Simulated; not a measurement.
Db2+, configuration [Rn] 5f12 6d4 7s1 (not the ground configuration).

Method: scalar-relativistic Kohn-Sham, r2SCAN, spin-unpolarised, spherical densities, finite nucleus; meta-GGA in the generalised Kohn-Sham scheme; Fermi nuclear charge, rms radius 5.96 fm (estimated from 0.836 A^(1/3) + 0.57 fm); computed with a radial shooting solver on a logarithmic mesh with Libxc functionals.

Energy parts (eV):
part                       energy
total                 -1073495.39
kinetic                1351312.16
electron-nucleus      -2795732.49
Hartree                 387297.56
exchange-correlation    -16372.62

Orbitals (lengths in bohr, moments of r in powers of bohr; r(max) is where P^2 peaks):
| orbital | occ. | eigenvalue (eV) | <r> | <r^2> | r(max) |
|---|---|---|---|---|---|
| 1s | 2 | -161827.3 | 0.01105 | 0.0001756 | 0.006211 |
| 2s | 2 | -32006.44 | 0.04634 | 0.002574 | 0.03878 |
| 2p | 6 | -25088.56 | 0.04520 | 0.002515 | 0.03476 |
| 3s | 2 | -8455.941 | 0.1202 | 0.01659 | 0.1111 |
| 3p | 6 | -6585.317 | 0.1278 | 0.01900 | 0.1175 |
| 3d | 10 | -5285.134 | 0.1173 | 0.01608 | 0.09694 |
| 4s | 2 | -2352.435 | 0.2571 | 0.07459 | 0.2463 |
| 4p | 6 | -1743.758 | 0.2831 | 0.09101 | 0.2700 |
| 4d | 10 | -1245.819 | 0.2925 | 0.09828 | 0.2725 |
| 4f | 14 | -759.8057 | 0.2805 | 0.09104 | 0.2319 |
| 5s | 2 | -589.7018 | 0.5167 | 0.2983 | 0.4973 |
| 5p | 6 | -392.3269 | 0.5888 | 0.3888 | 0.5604 |
| 5d | 10 | -216.1987 | 0.6707 | 0.5098 | 0.6194 |
| 6s | 2 | -111.8110 | 1.093 | 1.333 | 1.014 |
| 6p | 6 | -61.7022 | 1.359 | 2.073 | 1.222 |
| 5f | 12 | -53.1541 | 0.8616 | 0.8755 | 0.7119 |
| 7s | 1 | -22.0041 | 2.641 | 7.777 | 2.379 |
| 6d | 4 | -21.6028 | 1.988 | 4.538 | 1.641 |

The highest occupied level is 6d at -21.603 eV. Summed over all electrons, <r^2> = 62.85 bohr^2, which gives a Langevin (diamagnetic) susceptibility term of -49.8 x 10^-6 cm^3/mol.

Time and hardware: the run behind this took 0.13 s (wall time) on one thread (processor not recorded).
